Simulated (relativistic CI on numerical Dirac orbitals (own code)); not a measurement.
## Electric-dipole transitions in Fl LXXX

Calculated at this level of theory: Dirac-Coulomb-Breit CI, KLI orbitals optimised for each configuration, a model potential for QED, unscaled Slater integrals (own radial code, finite nucleus).

Configuration list (outside the closed core [Ar] 3d10): 4s²4p⁵, 4s²4p⁴4d, 4s4p⁶, 4s²4p⁴4f, 4s4p⁵4d, 4s4p⁵4f, 4s²4p³4d4f, 4s4p⁴4d², 4p⁶4d, 4p⁶4f, 4p⁵4d², 4p⁴4d³, 4p⁴4d²4f. Double excitations out of closed p, d and f shells are left out; levels of such configurations are missing from the list, as are those of other unlisted configurations, and high levels can miss mixing partners.

| λ vac (nm) | Lower | Upper | A (s⁻¹) | log gf | S velocity/length |
| --- | --- | --- | --- | --- | --- |
| 0.89580 | 4s²4p⁵ ²P°3/2 [1] | 4s²4p⁴4d ²P1/2 [85] | 9.18e+13 | 0.34 | 0.94 |
| 0.89740 | 4s²4p⁵ ²P°3/2 [1] | 4s²4p⁴4d ²P3/2 [83] | 5.15e+13 | 0.40 | 0.92 |
| 0.89897 | 4s²4p⁵ ²P°3/2 [1] | 4s²4p⁴4d ²D5/2 [80] | 5.52e+13 | 0.60 | 0.94 |
| 0.94476 | 4s²4p⁴4d ²D3/2 [2] | 4s4p⁵4d ²P°1/2 [120] | 3.29e+13 | -0.05 | 1.03 |
| 0.94579 | 4s²4p⁴4d ²F7/2 [7] | 4s4p⁵4d ²F°7/2 [127] | 1.40e+13 | 0.18 | 1.05 |
| 0.94710 | 4s²4p⁴4d ⁴F9/2 [8] | 4s4p⁵4d ²F°7/2 [127] | 3.61e+13 | 0.59 | 1.04 |
| 0.94711 | 4s²4p⁴4d ⁴D5/2 [3] | 4s4p⁵4d ²D°3/2 [122] | 3.42e+13 | 0.27 | 1.04 |
| 0.95008 | 4s²4p⁴4d ²F7/2 [5] | 4s4p⁵4d ²F°5/2 [121] | 4.67e+13 | 0.58 | 1.04 |
| 0.95821 | 4s²4p⁴4d ²D5/2 [12] | 4s4p⁵4d ²P°3/2 [130] | 4.51e+13 | 0.39 | 1.05 |
| 0.95904 | 4s²4p⁴4d ²D5/2 [10] | 4s4p⁵4d ²D°5/2 [128] | 3.92e+13 | 0.51 | 1.07 |
| 0.96120 | 4s²4p⁴4d ²D3/2 [6] | 4s4p⁵4d ²D°3/2 [122] | 2.92e+13 | 0.21 | 1.07 |
| 0.96244 | 4s²4p⁴4d ²P1/2 [9] | 4s4p⁵4d ²D°3/2 [126] | 2.49e+13 | 0.14 | 1.05 |
| 0.96247 | 4s²4p⁴4d ²F7/2 [7] | 4s4p⁵4d ⁴D°7/2 [125] | 1.14e+13 | 0.10 | 1.05 |
| 0.96300 | 4s²4p⁴4d ²D3/2 [6] | 4s4p⁵4d ²F°5/2 [121] | 1.85e+13 | 0.19 | 1.06 |
| 0.96557 | 4s²4p⁴4d ²F7/2 [7] | 4s4p⁵4d ²D°5/2 [124] | 2.72e+13 | 0.36 | 1.06 |
| 0.96912 | 4s²4p⁴4d ⁴D5/2 [3] | 4s4p⁵4d ⁴D°5/2 [118] | 2.22e+13 | 0.27 | 1.05 |
| 0.96913 | 4s²4p⁴4d ²F7/2 [5] | 4s4p⁵4d ²F°7/2 [119] | 2.63e+13 | 0.47 | 1.07 |
| 0.97397 | 4s²4p⁵ ²P°3/2 [1] | 4s4p⁶ ²S1/2 [57] | 3.16e+13 | -0.05 | 1.05 |
| 0.97700 | 4s²4p⁴4d ⁴F9/2 [8] | 4s4p⁵4d ⁴F°9/2 [123] | 2.44e+13 | 0.54 | 1.08 |
| 0.97897 | 4s²4p⁴4d ²D5/2 [12] | 4s4p⁵4d ²F°7/2 [127] | 1.47e+13 | 0.23 | 1.09 |
| 2.2990 | 4s²4p⁴4d ⁴D5/2 [3] | 4s²4p⁴4f ²G°7/2 [16] | 1.59e+12 | 0.00 | 1.16 |
| 2.3023 | 4s²4p⁴4d ²F7/2 [5] | 4s²4p⁴4f ²G°9/2 [17] | 2.14e+12 | 0.23 | 1.19 |
| 2.3523 | 4s²4p⁴4f ²F°7/2 [22] | 4s²4p³4d4f ²G9/2 [103] | 3.22e+12 | 0.43 | 0.79 |
| 2.3545 | 4s²4p⁵ ²P°3/2 [1] | 4s²4p⁴4d ²D5/2 [12] | 5.75e+12 | 0.46 | 0.86 |
| 2.3586 | 4s²4p⁴4f ²G°9/2 [17] | 4s²4p³4d4f ²H11/2 [77] | 4.74e+12 | 0.68 | 0.81 |
| 2.3793 | 4s²4p⁴4f ²G°7/2 [16] | 4s²4p³4d4f ²G9/2 [75] | 3.98e+12 | 0.53 | 0.82 |
| 2.3849 | 4s²4p⁴4f ⁴G°11/2 [20] | 4s²4p³4d4f ⁴H13/2 [96] | 3.85e+12 | 0.66 | 0.83 |
| 2.3849 | 4s²4p⁵ ²P°3/2 [1] | 4s²4p⁴4d ²P3/2 [11] | 4.14e+12 | 0.15 | 0.78 |
| 2.9653 | 4s²4p⁴4d ²F7/2 [7] | 4s²4p⁴4f ²G°9/2 [19] | 9.40e+11 | 0.09 | 1.19 |
| 2.9688 | 4s²4p⁴4d ⁴F9/2 [8] | 4s²4p⁴4f ⁴G°11/2 [20] | 1.09e+12 | 0.24 | 1.22 |

Terms are leading LS components. Brackets give the number of a level in order of energy, since labels repeat. The list gives strong lines, with weight on those to low levels, among the lowest 200 of 2132 levels, so that lines to higher ones, which can be the strongest, are missing. Levels whose partners in the same complex of configurations lie outside the list can be far off, and so can their lines. Rates are taken at the computed energies, electric ones in the length gauge. A velocity-to-length ratio far from 1 marks an uncertain rate.

At this charge energies of transitions that change n are usually good to better than 1 %, and those within a shell (Δn = 0) to a few per cent.

LS names give the leading component of a level, which can be under half, so a name can repeat, a term be missing and a line seem to break the LS rules.

The calculation behind this took 2.4 s of wall time on one thread of Arm Neoverse N1. The host was shared with other jobs.
